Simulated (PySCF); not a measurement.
A PySCF script (with the pyscf-properties extension) for the NMR shieldings of SMILES CN(C)/C=C/C=O, C5H9NO, on a PBE0-D3(BJ)/def2-TZVP geometry:

```python
import basis_set_exchange as bse
import numpy as np
from pyscf import gto, dft
from pyscf.prop import nmr

atoms = """
C    -1.276752    1.206559    0.177076
N    -0.785723   -0.141490    0.060444
C    -1.750469   -1.210698    0.103948
C     0.526470   -0.392911    0.149670
C     1.535543    0.501491    0.310975
C     2.899142    0.023991    0.339314
O     3.255037   -1.132652    0.215648
H    -1.221016    1.573601    1.209254
H    -0.691128    1.875282   -0.457160
H    -2.315931    1.241614   -0.149280
H    -2.507032   -1.075005   -0.673812
H    -1.247202   -2.161748   -0.064836
H    -2.259650   -1.256772    1.074097
H     0.806508   -1.440072    0.072074
H     1.362098    1.562953    0.434321
H     3.660612    0.817852    0.494831
"""
names = dict.fromkeys(["C", "N", "O", "H"], "pcSseg-2")
basis = {el: gto.basis.parse(bse.get_basis(n, elements=[el], fmt="nwchem")) for el, n in names.items()}
mol = gto.M(atom=atoms, basis=basis, charge=0, verbose=0)
mf = dft.RKS(mol, xc="HYB_GGA_XC_B97_2")
mf.grids.level = 2
mf.grids.alignment = dft.numint.BLKSIZE   # the property module wants whole blocks of grid points
mf.conv_tol = 1e-9
mf.kernel()

calc = nmr.RKS(mf)   # GIAO
C = mf.mo_coeff
Co = C[:, mf.mo_occ > 0]
resp = mf.gen_response(singlet=True, hermi=2)
def vind(x):   # induced exchange potential for any number of trial vectors
    d = np.einsum("pi,xij,qj->xpq", C, 2 * x.reshape(-1, C.shape[1], Co.shape[1]), Co, optimize=True)
    return np.einsum("xpq,pi,qj->xij", resp(d - d.transpose(0, 2, 1)), C, Co, optimize=True).ravel()
mo1, _ = nmr.rhf.solve_mo1(calc, with_cphf=vind)
sigma = calc.kernel(mo1)
for i, s in enumerate(sigma):   # ppm
    print("%2d %-2s %9.2f" % (i, mol.atom_pure_symbol(i), np.trace(s) / 3))
```

**Question.** What does it print?

**Answer.** 
```
 0 C     147.65
 1 N     164.83
 2 C     138.46
 3 C      29.88
 4 C      83.41
 5 C      -4.21
 6 O    -202.50
 7 H      29.05
 8 H      28.69
 9 H      29.16
10 H      28.72
11 H      28.61
12 H      28.54
13 H      23.81
14 H      26.58
15 H      21.99
```

These numbers come from an equivalent density-fitted implementation of the same equations, which agrees with the script to about 0.01 ppm for H and up to a few tenths of a ppm for heavy atoms, so last digits may differ.

**Question.** Turn these shieldings into chemical shifts. Referencing at the same level of theory: ¹³C (σ = 185.38 ppm) and ¹H (σ = 31.64 ppm) against TMS; ¹⁵N (σ = 261.75 ppm) vs NH3; H2O for ¹⁷O (σ = 327.66 ppm).

**Answer.** Averaging equivalent atoms: C 5: 189.6; C 3: 155.5; C 4: 102.0; C 0/2: 42.3; N 1: 96.9; O 6: 530.2; H 15: 9.65; H 13: 7.82; H 14: 5.05; H 7/8/9/10/11/12: 2.84 ppm. Unscaled 17O shifts of doubly bonded oxygen tend to come out too high, by tens of ppm or more. Experimental scales use liquid or dissolved standards, which lie at an offset from isolated NH3 (liquid NH3: subtract about 20 ppm) and H2O (liquid H2O: subtract about 36 ppm).

Size and cost of the density-fitted run: 378 basis functions, 99 s wall time on 1 thread of an Arm Neoverse V1, shared host; peak memory 1.7 GiB.
